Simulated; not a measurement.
Results of a calculation; reference values are marked as such.
All-electron atom: the polonium ion Po41+ in [Kr] 4d7.

Level of theory: non-relativistic Kohn-Sham, PBE, spin-polarised, spherical densities, point nucleus; open shells are filled with parallel spins first (spin-orbit coupling, left out, can overturn this in heavy ions); relativity is left out, which matters for an element this heavy (a radial shooting solver on a logarithmic mesh with Libxc functionals).

Energy parts (eV):
part                       energy
total                  -534270.95
kinetic                 534203.03
electron-nucleus      -1185841.35
Hartree                 125592.39
exchange-correlation     -8225.02

Orbitals (lengths in bohr, moments of r in powers of bohr; r(max) is where P^2 peaks; r(90%) holds 90 % of the orbital's charge):
orbital,occ.,eigenvalue (eV),r(max),r(90%),<r>,<1/r>
1s up,1,-84893.32,0.01196,0.0320,0.01801,83.44
1s down,1,-84893.24,0.01196,0.0320,0.01801,83.44
2s up,1,-15908.23,0.06488,0.116,0.07567,19.70
2s down,1,-15904.03,0.06487,0.116,0.07567,19.70
2p up,3,-15399.78,0.05028,0.103,0.06389,19.74
2p down,3,-15396.55,0.05027,0.103,0.06389,19.74
3s up,1,-5177.254,0.1757,0.273,0.1880,7.774
3s down,1,-5175.071,0.1756,0.273,0.1879,7.778
3p up,3,-4940.002,0.1649,0.265,0.1786,7.728
3p down,3,-4937.849,0.1649,0.265,0.1785,7.731
3d up,5,-4501.612,0.1291,0.239,0.1553,7.649
3d down,5,-4498.473,0.1292,0.239,0.1553,7.649
4s up,1,-2334.646,0.3694,0.530,0.3762,3.809
4s down,1,-2326.575,0.3695,0.531,0.3765,3.803
4p up,3,-2227.908,0.3647,0.531,0.3727,3.754
4p down,3,-2219.751,0.3648,0.531,0.3731,3.749
4d up,5,-2036.195,0.3481,0.525,0.3612,3.647
4d down,2,-2027.809,0.3482,0.526,0.3616,3.644

The highest occupied level is 4d down at -2027.8 eV. Virial ratio -V/T = 2.00013. Summed over all electrons, <r^2> = 2.928 bohr^2, which gives a Langevin (diamagnetic) susceptibility term of -2.32 x 10^-6 cm^3/mol. For comparison, the ionisation energy in NIST's Atomic Spectra Database is 2052 eV (theoretical). In exact Kohn-Sham theory the highest level is minus the ionisation energy; the functional's error, spin-orbit coupling or QED terms that a run lacks, the filling of open shells and the uncertainty of a tabulated value can all part the two. The density falls to 0.001 e/bohr^3 at r = 1.00 bohr. Spin moment in Bohr magnetons: 3.

Time and hardware: the run behind this took 0.13 s (wall time) on one thread (processor not recorded).
